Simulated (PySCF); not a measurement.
**Finite-field polarisability of Li⁻ (lithium, charge -1)**

[He] 2s2, closed-shell 1S. Computed with PySCF 2.14 in dyall-av3z, with the spin-free X2C one-electron Hamiltonian (Gaussian nucleus). Frozen: 1s2. Energy changes in a uniform field (μhartree):

```tsv
axis	F (au)	HF	MP2	CCSD	CCSD(T)
x	0.00042	-101.133	-91.302	-67.164	-67.164
x	0.00084	-404.198	-366.836	-270.734	-270.734
```

Q: Derive α along x at CCSD(T) from the two fields.

A: With ΔE = −αF²/2 − γF⁴/24, α = −(16 ΔE(F) − ΔE(2F))/(6F²) = 759.5 bohr³.

Q: And the mean polarisability at each level?

A: HF 1147, MP2 1034, CCSD 759.5, CCSD(T) 759.5 bohr³.

The polarisability of an anion needs two sets of diffuse s and p functions; this basis lacks them, so these values show the method and not the converged property.
